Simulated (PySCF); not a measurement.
Isomers of C4H17NSi3, one GFN2-xTB conformer each. Single-point energies are computed at PBE0/pcSseg-1 (PySCF, gas phase, no added dispersion term), electronic only.

Question: Rank them by PBE0/pcSseg-1 energy, lowest first (kcal/mol).
A. `[CH3:1][C@@H:2]([SiH3:3])[Si@@:4]([CH3:5])([NH2:6])[CH2:7][SiH3:8]` with C1–C2–Si4–C5 179°, C2–Si4–N6–H -71° and 67°, C2–Si4–C7–Si8 53°
B. `[CH3:1][CH2:2][Si:3]([CH3:4])([CH3:5])[N:6]([SiH3:7])[SiH3:8]` with C1–C2–Si3–C4 -67°, C2–Si3–N6–Si7 68°

Answer: B (0.0), A (21.5).

As drawn, the higher has an N–H bond, which the lower lacks. GFN2-xTB itself gives, in the same order: 0.0, 41.8. Both levels put the same isomer lowest.

Which frontier levels, dipoles and rotational constants go with these structures?

```csv
SMILES,"HOMO (eV, PBE0/pcSseg-1)",LUMO (eV),dipole (D),"A, B, C (MHz)"
CC[Si](C)(C)N([SiH3])[SiH3],-7.09,0.19,0.62,"1189, 906.6, 843.7"
C[C@@H]([SiH3])[Si@@](C)(N)C[SiH3],-7.07,0.55,1.10,"1432, 724.7, 639.4"
```

Run times: of two timed runs behind this (PBE0/pcSseg-1 NMR shielding; inputs of 25 atoms), the shorter took 1.8 min of wall time and the longer 3.5 min, on one thread of Arm Neoverse N1 or Intel Xeon at 2.5 GHz. The hosts were shared with other jobs, which can slow a run.
